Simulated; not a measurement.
Species: Pu45+. Configuration: [Ar] 3d10 4s2 4p(up 3, down 3) 4d10 4f3. All-electron calculation, scalar-relativistic Kohn-Sham, r2SCAN, spin-polarised, spherical densities, finite nucleus; open shells are filled with parallel spins first (spin-orbit coupling, left out, can overturn this in heavy ions); meta-GGA in the generalised Kohn-Sham scheme; Fermi nuclear charge, rms radius 5.8948 fm. Program: a radial shooting solver on a logarithmic mesh with Libxc functionals.

Radial electron density D(r) = 4 pi r^2 rho(r):

```
   r/bohr * D(r) (the largest magnitude, 186, reaches the edge; | marks zero)
0.0006788 |   *
0.0007654 |    *
 0.000863 |     *
 0.000973 |      *
 0.001097 |       *
 0.001237 |         *
 0.001395 |          *
 0.001572 |            *
 0.001773 |              *
 0.001999 |                *
 0.002254 |                  *
 0.002541 |                    *
 0.002865 |                       *
  0.00323 |                         *
 0.003642 |                            *
 0.004107 |                               *
  0.00463 |                                 *
 0.005221 |                                   *
 0.005886 |                                     *
 0.006637 |                                      *
 0.007483 |                                       *
 0.008437 |                                       *
 0.009513 |                                       *
  0.01073 |                                      *
  0.01209 |                                     *
  0.01363 |                                    *
  0.01537 |                                   *
  0.01733 |                                  *
  0.01954 |                                   *
  0.02204 |                                      *
  0.02465 |                                         *
  0.02779 |                                             *
  0.03133 |                                                 *
  0.03533 |                                                    *
  0.03983 |                                                      *
  0.04491 |                                                     *
  0.05063 |                                                   *
  0.05709 |                                               *
  0.06437 |                                            *
  0.07258 |                                           *
  0.08183 |                                            *
  0.09226 |                                               *
    0.104 |                                                  *
   0.1173 |                                                  *
   0.1322 |                                               *
   0.1491 |                                        *
   0.1681 |                               *
   0.1895 |                         *
   0.2137 |                        *
    0.241 |                         *
   0.2717 |                           *
   0.3063 |                          *
   0.3454 |                      *
   0.3894 |               *
   0.4391 |         *
    0.495 |    *
   0.5582 | *
   0.6293 |*
   0.7096 *
      0.8 *
    0.902 *
    1.017 *
```

D(r) has 4 maxima, at r = 0.00824, 0.0411, 0.113, 0.283 bohr, and minima at 0.0167, 0.0732, 0.212 bohr, inside which lie 1.83, 10.93, 29.54 electrons.

Time and hardware: the run behind this took 0.22 s on one thread (processor not recorded).
